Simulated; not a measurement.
Species: Ra XXIX. Configuration: [Kr] 4d10 4f14.

Calculated with a radial shooting solver on a logarithmic mesh with Libxc functionals: Dirac Kohn-Sham, BLYP, spin-unpolarised, spherical densities, finite nucleus; Fermi nuclear charge, rms radius 5.7211 fm.

Energy parts (hartree):
part                       energy
total                 -24693.4321
kinetic                29587.9321
electron-nucleus      -61399.2784
Hartree                 7531.7537
exchange-correlation    -413.8395

Orbitals (lengths in bohr, moments of r in powers of bohr; <r^-3> diverges for s and p1/2):
orbital	occ.	eigenvalue (hartree)	<r>	<r^2>	<1/r>	<r^-3>	small-component weight
1s1/2	2	-3847.939	0.01457	0.0002964	113.4	-	1.15e-01
2s1/2	2	-729.8308	0.06044	0.004395	28.43	-	2.69e-02
2p1/2	2	-704.4671	0.04918	0.003052	28.40	-	2.70e-02
2p3/2	4	-591.3131	0.05886	0.004221	21.66	30120	2.32e-02
3s1/2	2	-201.7296	0.1570	0.02836	10.40	-	9.17e-03
3p1/2	2	-190.0987	0.1478	0.02556	10.32	-	9.14e-03
3p3/2	4	-164.2613	0.1652	0.03171	8.541	7353	8.03e-03
3d3/2	4	-145.3679	0.1428	0.02391	8.446	1304	7.92e-03
3d5/2	6	-139.9937	0.1480	0.02556	8.071	1029	7.64e-03
4s1/2	2	-69.59908	0.3409	0.1312	4.483	-	3.32e-03
4p1/2	2	-64.38746	0.3394	0.1311	4.381	-	3.22e-03
4p3/2	4	-57.66122	0.3731	0.1579	3.776	1939	2.81e-03
4d3/2	4	-49.20619	0.3698	0.1572	3.605	322.0	2.62e-03
4d5/2	6	-47.93106	0.3798	0.1655	3.477	248.4	2.52e-03
4f5/2	6	-36.85203	0.3668	0.1563	3.225	60.96	2.21e-03
4f7/2	8	-36.52068	0.3714	0.1600	3.178	57.52	2.17e-03

The highest occupied level is 4f7/2 at -993.78 eV. Summed over all electrons, <r^2> = 5.512 bohr^2, which gives a Langevin (diamagnetic) susceptibility term of -4.37 x 10^-6 cm^3/mol. The density falls to 0.001 e/bohr^3 at r = 1.22 bohr.

Cost: the calculation behind this took 0.1 s (wall time) on one thread (processor not recorded).
